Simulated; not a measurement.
The numbers below are computed, except where a source is named.
All-electron atom: Fr III in [Hg] 6p5. Code: a radial shooting solver on a logarithmic mesh with Libxc functionals. Model: Dirac Kohn-Sham, BLYP, spin-unpolarised, spherical densities, point nucleus; open shells fill j = l - 1/2 first.

Unscreened Slater integrals over Kohn-Sham orbitals (cm^-1). Large and small components are both included.

integral          value
F0(6p3/2,6p3/2)   88506
F2(6p3/2,6p3/2)   48362
F0(6p3/2,6p1/2)   93326
G2(6p3/2,6p1/2)   48879
F0(6p3/2,6s1/2)   98090
G1(6p3/2,6s1/2)   58305
F0(6p3/2,5d5/2)  108650
F2(6p3/2,5d5/2)   34728
G1(6p3/2,5d5/2)   10938
G3(6p3/2,5d5/2)   10129
F0(6p1/2,6p1/2)   99408
F0(6p1/2,6s1/2)  105610
G1(6p1/2,6s1/2)   71688
F0(6p1/2,5d5/2)  120070
G3(6p1/2,5d5/2)   15479
F0(6s1/2,6s1/2)  113530
F0(6s1/2,5d5/2)  133600
G2(6s1/2,5d5/2)   25994
F0(5d5/2,5d5/2)  188530
F2(5d5/2,5d5/2)   99639
F4(5d5/2,5d5/2)   67364

Timing: the run behind this needed 0.2 s of wall time on one thread (processor not recorded).
